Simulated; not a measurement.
Question: Po V, configuration [Hg]. All-electron calculation, scalar-relativistic Kohn-Sham, BLYP, spin-polarised, spherical densities, point nucleus. Program: a radial shooting solver on a logarithmic mesh with Libxc functionals. Some entries of the table are withheld. Estimate them.

| orbital | occ. | eigenvalue (hartree) | <1/r> (bohr^-1) | <r> (bohr) |
|---|---|---|---|---|
| 1s | 2 | -3430.196 | 105.4 | 0.01553 |
| 2s | 2 | -620.3184 | 24.76 | 0.06535 |
| 2p | 6 | -529.1995 | 21.54 | 0.05967 |
| 3s | 2 | -151.6808 | 9.169 | 0.1687 |
| 3p | 6 | -125.7513 | 8.241 | 0.1711 |
| 3d | 10 | -100.1550 | 7.719 | 0.1551 |
| 4s | 2 | -36.41729 | 3.961 | 0.3700 |
| 4p | 6 | -27.92637 | 3.546 | 0.3954 |
| 4d | 10 | -18.36058 | 3.193 | 0.4143 |
| 4f | 14 | -7.85907 | 2.815 | 0.4289 |
| 5s | 2 | -7.80812 | 1.696 | 0.8084 |
| 5p | 6 | -5.38706 | 1.457 | 0.9191 |
| 5d | 10 | -2.69063 | 1.131 | 1.157 |
| 6s | 2 | (1) | (2) | 1.889 |
| 6p | 0 | -1.45118 | 0.5580 | 2.277 |
| 6d | 0 | (3) | 0.4065 | 3.114 |
| 5f | 0 | -0.75797 | 0.4830 | 2.608 |

Answer: 
(1) 6s eigenvalue (hartree): -1.98063
(2) 6s <1/r> (bohr^-1): 0.6825
(3) 6d eigenvalue (hartree): -0.89306

Time and hardware: the run behind this took 0.33 s of wall time on one thread (processor not recorded).
